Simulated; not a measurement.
A set of 12 reactions (redistribution), with CCSD(T)/CBS values in kJ/mol:

| reaction | ΔE |
| --- | --- |
| `[OH][Ti]([OH])([OH])[Cl]` + `[CH3][W](=[NH])(=[NH])[F]` → `[OH][Ti]([OH])([F])[Cl]` + `[CH3][W](=[NH])(=[NH])[OH]` | -13.8 |
| `B[SiH](F)Cl` + `[NH2][Ga]([F])[O][SiH3]` → `B[SiH](Cl)O[SiH3]` + `[NH2][Ga]([F])[F]` | 13.7 |
| `C[S][Sn][OH]` + `CO[Si]C` → `C[O][Sn][OH]` + `C[Si]SC` | 35.6 |
| `[AlH2][NH][SiH2]Cl` + `C[Se]C(O)F` → `[CH3][AlH][NH][SiH2]Cl` + `OC(F)[SeH]` | -52.0 |
| `[SiH3][SiH]1[SiH2]S1` + `N[SiH2]C(F)[SiH3]` → `N[SiH]1[SiH2]S1` + `FC([SiH3])[SiH2][SiH3]` | 8.2 |
| `NC[SiH2]P` + `[SiH3][AlH][S][SiH3]` → `NC[SiH2]S[SiH3]` + `[SiH3][AlH][PH2]` | 32.0 |
| `[OH][Al]([F])[TeH]` + `Cl[Si](Cl)(Cl)Br` → `Cl[Si](Cl)(Cl)[TeH]` + `[OH][Al]([F])[Br]` | -14.1 |
| `NB(S)[SiH2][SiH3]` + `BC(=C)C` → `CB(N)S` + `BC(=C)[SiH2][SiH3]` | -43.6 |
| `C[O][GeH2][C]#N` + `C[Si](C)(O)Cl` → `C[O][GeH2][OH]` + `C[Si](C)(Cl)C#N` | 48.5 |
| `C=C[Si@@H](O)[Si@@H](O)F` + `O[Si](Cl)(Cl)Cl` → `O[Si@H](Cl)[Si@@H](O)F` + `C=C[Si](O)(Cl)Cl` | -25.3 |
| `[SiH3][CH]1[NH][AlH]1` + `[CH3][Al]([SiH3])[BH]O` → `O[BH][Al]([SiH3])[SiH3]` + `C[CH]1[NH][AlH]1` | 28.2 |
| `O[SiH2][SiH2]CCl` + `CC[SiH3]` → `CC[SiH2]O` + `[SiH3][SiH2]CCl` | -14.4 |

Calculated with an electronic-structure code (gas phase, PBE0-D4/def2-TZVP geometries, no zero-point term in ΔE). CCSD(T)/CBS adds triple-zeta CCSD(T) − MP2 to the extrapolated MP2 energy (def2 sets, frozen cores). This one scheme is used for every species. DFT in def2-TZVPP. B3LYP here is the variant with VWN-RPA as its local correlation; programs differ in this. Elements past krypton have def2 core potentials. For Br, Ga, Ge, Se, Sn, Te, Ti, W outer-core shells are correlated without core-valence functions, which leaves a few kJ/mol of doubt a bond. Scalar relativity is left out up to krypton. One conformer a species, not always the lowest.

Give the mean, mean absolute and largest difference (level minus CCSD(T)/CBS, kJ/mol) for: r2SCAN-D4, PBE0-D4, ωB97X-V, B2PLYP, r2SCAN, PBE0, B3LYP, SCS-MP2/def2-TZVPP, CCSD/def2-TZVPP, CCSD(T)/def2-TZVPP, MP2/def2-QZVPP, HF/CBS(def2), MP2/CBS(def2), CCSD/CBS(def2). (An estimate is asked.)

The calculation gave: 
```tsv
level	mean	mean absolute	largest
r2SCAN-D4	-2.0	2.6	-7.6
PBE0-D4	-1.8	3.2	-12.0
ωB97X-V	-0.7	1.7	-4.6
B2PLYP	-0.6	1.1	-2.5
r2SCAN	-1.9	2.6	-7.8
PBE0	-1.9	3.6	-13.5
B3LYP	-1.1	2.3	-7.3
SCS-MP2/def2-TZVPP	0.5	1.7	5.1
CCSD/def2-TZVPP	0.1	1.8	5.7
CCSD(T)/def2-TZVPP	-0.1	1.4	-3.7
MP2/def2-QZVPP	0.2	1.7	8.1
HF/CBS(def2)	0.2	3.9	13.5
MP2/CBS(def2)	0.3	1.9	9.2
CCSD/CBS(def2)	0.2	0.7	2.6
```

The largest T1 diagnostic in the set is 0.024, for `[OH][Ti]([OH])([OH])[Cl]` (customary mark 0.02).

CCSD(T)/CBS is a level of theory with its own doubt, and the functionals carry their triple-zeta basis error, so these figures describe this set and don't rank the functionals.

Wall times of runs on species here (5 to 14 atoms): PBE0-D4/def2-TZVPP single point (48 runs), 1.3 to 12 s each on 2 to 4 threads, plus one NVIDIA H100 GPU for 4 of the runs; wB97X-V/def2-TZVPP single point (48 runs), 2.7 to 28 s each on 2 to 4 threads, plus one NVIDIA H100 GPU for 4 of the runs; PBE0-D4/def2-TZVP relaxation (48 runs), 13 s to 5.7 min each on 2 to 4 threads, plus one NVIDIA H100 GPU for 5 of the runs; PBE0-D4/def2-TZVP vibrational analysis (36 runs), 58 s to 5.5 min each on 2 to 4 threads, plus one NVIDIA H100 GPU for one of the runs. They ran on various AMD EPYC, Arm Neoverse and Intel Xeon processors (where recorded). Some hosts and some GPUs were shared, so the times are rough. The program was a development build.
